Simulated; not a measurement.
Species: Sg. Configuration: [Rn] 5f14 6d4 7s2. Calculated with a radial shooting solver on a logarithmic mesh with Libxc functionals: Dirac Kohn-Sham, BLYP, spin-unpolarised, spherical densities, finite nucleus; open shells fill j = l - 1/2 first; Fermi nuclear charge, rms radius 5.97 fm (estimated from 0.836 A^(1/3) + 0.57 fm).

Radial electron density D(r) = 4 pi r^2 rho(r):

| r (bohr) | D(r) (e/bohr) |
|---|---|
| 0.001045 | 54.49 |
| 0.001226 | 64.52 |
| 0.001427 | 75.22 |
| 0.001675 | 87.68 |
| 0.001965 | 101.2 |
| 0.002306 | 115.6 |
| 0.002685 | 129.5 |
| 0.00315 | 143.9 |
| 0.003697 | 157.3 |
| 0.004339 | 168.7 |
| 0.005051 | 176.8 |
| 0.005927 | 181.5 |
| 0.006956 | 181.8 |
| 0.008162 | 177.8 |
| 0.009502 | 171.1 |
| 0.01115 | 162.9 |
| 0.01309 | 156.6 |
| 0.01536 | 155.2 |
| 0.01802 | 161.3 |
| 0.02098 | 173.9 |
| 0.02462 | 191.2 |
| 0.02889 | 206.3 |
| 0.0339 | 212.3 |
| 0.03947 | 206.2 |
| 0.04632 | 190.9 |
| 0.05436 | 177.0 |
| 0.06379 | 176.1 |
| 0.07426 | 189.9 |
| 0.08714 | 208.4 |
| 0.1023 | 211.7 |
| 0.12 | 190.6 |
| 0.1397 | 160.6 |
| 0.1639 | 143.6 |
| 0.1924 | 151.1 |
| 0.2258 | 163.2 |
| 0.2628 | 153.6 |
| 0.3084 | 118.6 |
| 0.362 | 81.78 |
| 0.4248 | 64.15 |
| 0.4985 | 62.73 |
| 0.5803 | 61.85 |
| 0.681 | 53.70 |
| 0.7991 | 41.53 |
| 0.9378 | 30.51 |
| 1.092 | 22.41 |
| 1.281 | 15.70 |
| 1.503 | 10.46 |
| 1.764 | 6.722 |
| 2.054 | 4.451 |
| 2.41 | 2.987 |
| 2.829 | 2.023 |
| 3.319 | 1.301 |
| 3.864 | 0.7746 |
| 4.535 | 0.3902 |
| 5.322 | 0.1655 |
| 6.245 | 0.05749 |
| 7.27 | 0.01712 |
| 8.532 | 0.003785 |
| 10.01 | 0.0006455 |

D(r) has 5 maxima, at r = 0.00647, 0.0339, 0.0967, 0.231, 0.527 bohr, and minima at 0.0146, 0.0594, 0.168, 0.468 bohr, inside which lie 2.18, 10.65, 30.37, 63.85 electrons.

Cost: the run behind this took 0.28 s of wall time on one thread (processor not recorded).
